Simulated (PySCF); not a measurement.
Simulated Ti 2p region for trans-Ti(NHMe2)2F4, `C[NH](C)->[Ti]([F])([F])([F])([F])<-[NH](C)C`, binding energy against the vacuum level.

Every computed line was given a Gaussian of 0.7 eV full width at half maximum and an area set by the number of equivalent atoms (split 2:1 within a doublet); the highest printed point is 100. Computed, not measured: delta-SCF UKS SCAN, pcX-2 on the ionised atom (unc-x2c-TZVPall on a metal), pcseg-1 elsewhere, spin-free X2C (PySCF).

binding energy (eV), intensity and a bar:
```
    462.8          0 
    463.0          2 #
    463.2         11 ###
    463.4         36 ###########
    463.6         75 #######################
    463.8        100 ##############################
    464.0         84 #########################
    464.2         45 ##############
    464.4         16 #####
    464.6          3 #
    464.8          0 
    465.0          0 
    465.2          0 
    465.4          0 
    465.6          0 
    465.8          0 
    466.0          0 
    466.2          0 
    466.4          0 
    466.6          0 
    466.8          0 
    467.0          0 
    467.2          0 
    467.4          0 
    467.6          0 
    467.8          0 
    468.0          0 
    468.2          0 
    468.4          0 
    468.6          0 
    468.8          2 #
    469.0         10 ###
    469.2         26 ########
    469.4         45 #############
    469.6         49 ###############
    469.8         34 ##########
    470.0         15 #####
    470.2          4 #
    470.4          1
```

Task: How many maxima does the curve show, and how many computed lines lie under it?

Result: The curve has 2 maxima (at 463.8 and 469.5 eV). Under it lie 2 lines from 1 inequivalent titanium site, drawn as a 2p3/2, 2p1/2 pair.

Task: Decompose the envelope and assign each component. Bonds: Ti1–N2, Ti1–N12, Ti1–F22, Ti1–F23, Ti1–F24, Ti1–F25, N2–C3, N2–C4, N12–C13, N12–C14. Hydrogens: H5 on N2; H6, H7, H8 on C3; H9, H10, H11 on C4; H15 on N12; H16, H17, H18 on C13; H19, H20, H21 on C14.

Result: 
```csv
position (eV),relative area,line,atoms,environment
463.83,0.67,Ti 2p3/2,Ti1,titanium bonded to 4 F and 2 N
469.54,0.33,Ti 2p1/2,Ti1,titanium bonded to 4 F and 2 N
```

Task: What are the centre and the root-mean-square width of the whole band?

Result: The area-weighted mean of the lines is 465.73 eV. Their own spread about it is 2.69 eV (rms) and each Gaussian has σ = 0.7/2.355 = 0.30 eV; the variances add, which gives 2.71 eV.

No satellites, vibrations or lifetime broadening are included. The 2p values aren't plain energy differences: one relaxed spin-free 2p hole is combined with a matrix within the shell (ground-state 2p orbital-energy differences and spin–orbit coupling). 2p3/2, the mean of its two sublevels, lies a third of the splitting below the shell's mean and 2p1/2 two thirds above it; the statistical areas are 2:1. 2p1/2 minus 2p3/2 (ligand field included): Ti 5.72 eV. Satellites of the metal's 2p lines aren't described. Isolated species at its PBE0-D3(BJ)/def2-SVP geometry, gas phase. Metal 2p energies of this one-determinant scheme are less reliable than its 1s energies.

Cost: the PySCF run behind this (25 atoms in its input) took 65 s (wall time) on 2 threads of AMD EPYC 9R45, with a peak memory of 1.6 GiB. The host was shared with other jobs, which can slow a run.
